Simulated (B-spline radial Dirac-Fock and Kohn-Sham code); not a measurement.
## Internal conversion coefficients of Es at 162 keV

Z = 99 (einsteinium), transition energy 162 keV. Method: a Dirac-Hartree-Slater potential of the neutral atom with a Latter tail (no hole, which puts coefficients of high multipoles low close above an edge), finite nucleus with surface currents. Computed with a B-spline atomic structure program. Subshells that would emit electrons below 1 keV are left out.

Input of the calculation (task.json; shells as n, l, electrons):

```json
{"items": [{
  "Z": 99,
  "q": 0,
  "cfg": [[1, 0, 2], [2, 0, 2], [2, 1, 6], [3, 0, 2], [3, 1, 6], [3, 2, 10], [4, 0, 2], [4, 1, 6], [4, 2, 10], [4, 3, 14], [5, 0, 2], [5, 1, 6], [5, 2, 10], [5, 3, 11], [6, 0, 2], [6, 1, 6], [7, 0, 2]],
  "A": 252,
  "rrms": 5.8505,
  "do": "conversion",
  "gamma": [162.0],
  "edges": {"K": 139099.42, "L1": 26822.28, "L2": 26007.95, "L3": 20407.86, "M1": 6953.41, "M2": 6565.54, "M3": 5246.7, "M4": 4625.04, "M5": 4368.54, "N1": 1856.54, "N2": 1674.0, "N3": 1315.6, "N4": 1023.62, "N5": 959.2, "N6": 573.07, "N7": 555.11, "O1": 428.42, "O2": 352.58, "O3": 259.87, "O4": 147.65, "O5": 133.77, "P1": 62.3}
}]}
```

Command: `python xray2_run.py task.json out`

```csv
subshell,electron energy (keV),E1,E5,M1,M4,M5
K,22.90,0.135,0.0931,8.32,26.6,19.2
L1,135.18,0.0179,103,1.57,293,1530
L2,135.99,0.00975,1610,0.227,65.3,403
L3,141.59,0.00652,508,0.00622,761,7550
M1,155.05,0.00422,44.8,0.383,107,651
M2,155.43,0.00237,597,0.0622,23.9,164
M3,156.75,0.00170,170,0.00174,278,3090
M4,157.37,0.000108,155,0.000103,6.82,96.7
M5,157.63,0.000112,90.4,5.56e-05,14.1,363
N1,160.14,0.00118,14.6,0.108,33.2,210
N2,160.33,0.000652,182,0.0176,7.25,51.2
N3,160.68,0.000472,50.2,0.000492,83.7,959
N4,160.98,3.42e-05,53.0,3.33e-05,2.34,33.7
N5,161.04,3.53e-05,30.8,1.77e-05,4.81,126
N6,161.43,3.62e-07,0.234,1.92e-07,0.0150,0.505
N7,161.44,4.38e-07,0.265,1.79e-07,0.00405,0.533
total,,0.181,3700,10.7,1750,15700
```

Q: For a pure E5 transition, what fraction of decays emits a photon?

A: 1/(1 + α) = 0.000270 with the total α = 3700; the total includes the outer subshells that are not listed.
